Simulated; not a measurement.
Results of a calculation; reference values are marked as such.
Initial-state core-level shifts of neutral uranium when its valence configuration changes from [Rn] 5f3 6d1 7s2. Level of theory: scalar-relativistic Kohn-Sham, PBE, spin-polarised, spherical densities, finite nucleus; open shells are filled with parallel spins first (spin-orbit coupling, left out, can overturn this in heavy ions); Fermi nuclear charge, rms radius 5.8571 fm (a radial shooting solver on a logarithmic mesh with Libxc functionals). Shifts are changes of the shell-averaged eigenvalues in eV (positive: less bound); the change of the density at the nucleus, which sets a Mossbauer isomer shift, is in e/bohr^3, on a base of 6.766e+06.

| valence | 2s | 4s | 4p | 5s | density at nucleus |
|---|---|---|---|---|---|
| 5f3 7s2 7p1 | -2.483 | -2.449 | -2.450 | -2.451 | +45.8 |
| 5f3 6d0.5 7s2 7p0.5 | -1.237 | -1.222 | -1.222 | -1.223 | +22.9 |
| 5f3 6d1.5 7s1.5 | +0.514 | +0.500 | +0.500 | +0.504 | -73.2 |
| 5f2 6d1 7s2 7p1 | -7.260 | -7.511 | -7.497 | -7.400 | +170.7 |
| 5f4 7s2 | +3.947 | +4.179 | +4.171 | +4.137 | -100.8 |
| 5f3 6d2 7s1 | +1.030 | +1.002 | +1.003 | +1.010 | -139.4 |
| 5f3 6d0.5 7s1.5 7p1 | -1.852 | -1.837 | -1.837 | -1.837 | -43.9 |
| 5f1 6d1 7s2 7p2 | -15.302 | -15.830 | -15.795 | -15.506 | +365.4 |
| 5f0.5 6d1.5 7s2 7p2 | -18.061 | -18.756 | -18.710 | -18.307 | +436.6 |

Cost: 10 timed runs behind this took 0.45 to 0.47 s of wall time each (median 0.46 s), on one thread (processor not recorded).
